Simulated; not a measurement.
Steps of a relaxation of CH₈SSi₂, SMILES `[SiH3][SiH2]CS` with RKS PBE0-D4/def2-TZVP.

```sh
$ dft run in.yaml --threads 4 --pin off --events-out ev --progress --plain --max-ram 10444MiB
```

```yaml
crystal:
  periodic: [false, false, false]
  atoms:
    - {symbol: Si, position_ang: [0.089799, 2.168579, -0.020146]}
    - {symbol: Si, position_ang: [-0.718133, -0.046247, -0.097377]}
    - {symbol: C, position_ang: [0.650108, -1.288539, 0.368071]}
    - {symbol: S, position_ang: [0.079709, -3.033751, 0.279008]}
    - {symbol: H, position_ang: [-0.979785, 3.153879, -0.411978]}
    - {symbol: H, position_ang: [0.559950, 2.502858, 1.372240]}
    - {symbol: H, position_ang: [1.256448, 2.330686, -0.960521]}
    - {symbol: H, position_ang: [-1.883485, -0.209072, 0.840456]}
    - {symbol: H, position_ang: [-1.187044, -0.356931, -1.496908]}
    - {symbol: H, position_ang: [1.569133, -1.138937, -0.236352]}
    - {symbol: H, position_ang: [0.937031, -1.132325, 1.428714]}
    - {symbol: H, position_ang: [-0.296629, -3.005298, -1.031107]}
basis:
  gaussian: {orbitals: def2-TZVP}
hamiltonian: {xc: pbe0, dispersion: d4}
relax: {f_tol: 0.005, max_steps: 150}
```

Positions (Å) and forces (eV/Å) along the path, 7 of 7 steps:

```xyz
12
step=1 energy=-27747.4518 eV
Si    0.090    2.169   -0.020    0.076    0.162    0.017
Si   -0.718   -0.046   -0.097   -0.016   -0.223   -0.029
C     0.650   -1.289    0.368    0.206    0.029    0.152
S     0.080   -3.034    0.279    0.036    0.516   -0.520
H    -0.980    3.154   -0.412    0.219   -0.217    0.081
H     0.560    2.503    1.372   -0.097   -0.068   -0.291
H     1.256    2.331   -0.961   -0.245   -0.034    0.196
H    -1.883   -0.209    0.840    0.250    0.027   -0.190
H    -1.187   -0.357   -1.497    0.096    0.060    0.290
H     1.569   -1.139   -0.236   -0.489   -0.133    0.292
H     0.937   -1.132    1.429   -0.154   -0.094   -0.502
H    -0.297   -3.005   -1.031    0.119   -0.023    0.505
12
step=2 energy=-27747.4907 eV
Si    0.091    2.153   -0.019    0.011    0.081   -0.012
Si   -0.711   -0.048   -0.102    0.056   -0.120    0.042
C     0.651   -1.273    0.371    0.001   -0.080   -0.004
S     0.084   -3.005    0.269    0.018    0.204   -0.188
H    -0.975    3.122   -0.408    0.055   -0.043    0.019
H     0.556    2.487    1.360   -0.024   -0.024   -0.068
H     1.245    2.316   -0.952   -0.055   -0.006    0.045
H    -1.863   -0.214    0.830    0.056    0.007   -0.048
H    -1.175   -0.362   -1.487    0.033    0.013    0.070
H     1.560   -1.135   -0.228   -0.139   -0.016    0.095
H     0.931   -1.125    1.422   -0.056   -0.018   -0.153
H    -0.316   -2.971   -1.021    0.046    0.002    0.203
12
step=3 energy=-27747.4955 eV
Si    0.085    2.156   -0.026    0.027   -0.014    0.022
Si   -0.697   -0.052   -0.096   -0.016   -0.006   -0.025
C     0.654   -1.280    0.371   -0.020   -0.048    0.007
S     0.089   -3.002    0.258    0.009    0.057   -0.023
H    -0.976    3.125   -0.411   -0.017   -0.014   -0.003
H     0.546    2.482    1.351    0.009    0.019    0.011
H     1.236    2.322   -0.954    0.010    0.004   -0.007
H    -1.848   -0.220    0.829   -0.012   -0.001    0.006
H    -1.153   -0.365   -1.479   -0.013   -0.012   -0.018
H     1.562   -1.137   -0.217    0.025    0.011   -0.010
H     0.923   -1.137    1.420    0.012    0.012    0.030
H    -0.344   -2.948   -1.012   -0.014   -0.009    0.009
12
step=4 energy=-27747.4964 eV
Si    0.088    2.153   -0.023    0.005   -0.012    0.003
Si   -0.693   -0.057   -0.104    0.011    0.000    0.012
C     0.661   -1.278    0.372    0.016   -0.028   -0.023
S     0.116   -3.002    0.246   -0.038   -0.017    0.004
H    -0.982    3.112   -0.409   -0.004   -0.005    0.000
H     0.548    2.485    1.354    0.000    0.002    0.001
H     1.238    2.327   -0.952    0.000    0.001   -0.001
H    -1.848   -0.228    0.818    0.000    0.000   -0.011
H    -1.145   -0.371   -1.489    0.000   -0.005    0.005
H     1.574   -1.129   -0.208    0.006    0.045   -0.008
H     0.920   -1.134    1.424   -0.006    0.006    0.004
H    -0.399   -2.932   -0.993    0.010    0.013    0.015
12
step=5 energy=-27747.4967 eV
Si    0.088    2.152   -0.020    0.001    0.006   -0.002
Si   -0.689   -0.058   -0.108    0.012   -0.006    0.006
C     0.664   -1.279    0.370    0.006    0.010    0.002
S     0.102   -2.998    0.258   -0.001   -0.025    0.011
H    -0.989    3.107   -0.400    0.001   -0.002    0.001
H     0.551    2.482    1.356   -0.001    0.000    0.000
H     1.233    2.335   -0.954   -0.001    0.000    0.001
H    -1.848   -0.232    0.806   -0.003    0.002   -0.001
H    -1.133   -0.370   -1.496    0.002   -0.004    0.005
H     1.575   -1.133   -0.214    0.000    0.006   -0.010
H     0.928   -1.131    1.420   -0.010    0.007    0.001
H    -0.405   -2.931   -0.983   -0.006    0.004   -0.013
12
step=6 energy=-27747.4968 eV
Si    0.088    2.153   -0.021    0.002    0.002    0.000
Si   -0.686   -0.058   -0.107    0.002   -0.005    0.001
C     0.665   -1.280    0.370    0.008   -0.003    0.006
S     0.104   -3.000    0.254   -0.003   -0.001   -0.006
H    -0.990    3.105   -0.402    0.000   -0.001    0.000
H     0.549    2.485    1.355   -0.001    0.000    0.000
H     1.234    2.336   -0.953    0.000    0.000    0.000
H    -1.847   -0.233    0.807   -0.001    0.003    0.000
H    -1.131   -0.373   -1.494   -0.001    0.000   -0.001
H     1.577   -1.132   -0.212   -0.003    0.004   -0.006
H     0.927   -1.133    1.421   -0.004    0.002    0.002
H    -0.413   -2.926   -0.983    0.001   -0.001    0.003
12
step=7 energy=-27747.4968 eV
Si    0.088    2.152   -0.021    0.000   -0.001    0.000
Si   -0.686   -0.059   -0.106    0.000    0.000    0.000
C     0.666   -1.280    0.371   -0.001   -0.001    0.000
S     0.105   -3.000    0.252    0.000   -0.001   -0.001
H    -0.990    3.104   -0.404    0.000    0.000    0.000
H     0.547    2.486    1.355    0.000    0.000    0.000
H     1.235    2.336   -0.952    0.000    0.000    0.000
H    -1.846   -0.232    0.808    0.000    0.001    0.000
H    -1.131   -0.373   -1.493    0.000    0.000    0.000
H     1.577   -1.131   -0.213    0.001    0.002    0.000
H     0.927   -1.133    1.422    0.001    0.000    0.000
H    -0.416   -2.924   -0.984    0.000    0.001    0.001
```

It took 14 s on 4 threads of an INTEL XEON PLATINUM 8581C on a shared host, with 0.52 GiB of host memory at the peak.

Hardware for the timed runs behind this: 4 threads of Intel Xeon Platinum 8581C. The machines were shared, and the program was a development build.
